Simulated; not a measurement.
Values are calculated unless marked as measured or tabulated.
Cf5+, 93 electrons, occupied as [Rn] 5f7. Level of theory: scalar-relativistic Kohn-Sham, PBE, spin-unpolarised, spherical densities, finite nucleus; Fermi nuclear charge, rms radius 5.84 fm (estimated from 0.836 A^(1/3) + 0.57 fm) (a radial shooting solver on a logarithmic mesh with Libxc functionals).

Radial electron density D(r) = 4 pi r^2 rho(r):

r (bohr)  D(r) (e/bohr)
0.002781          91.04
0.003769          114.3
0.005108          134.0
0.006978          144.3
0.009457          141.0
0.01282           129.7
0.01751           127.7
0.02373           151.8
0.03216           187.8
0.04394           191.8
0.05954           161.4
0.0807            165.1
0.1102            191.4
0.1494            148.7
0.2025            123.1
0.2766            140.7
0.3749            87.14
0.5081            50.17
0.6886            44.31
0.9408            26.26
1.275             15.03
1.728             6.653
2.361             1.270
3.199           0.08483
4.336          0.001312

D(r) has 4 maxima, at r = 0.00750, 0.0387, 0.108, 0.264 bohr, and minima at 0.0155, 0.0682, 0.190 bohr, inside which lie 1.81, 10.77, 30.23 electrons.

The run behind this took 0.19 s of wall time on one thread (processor not recorded).
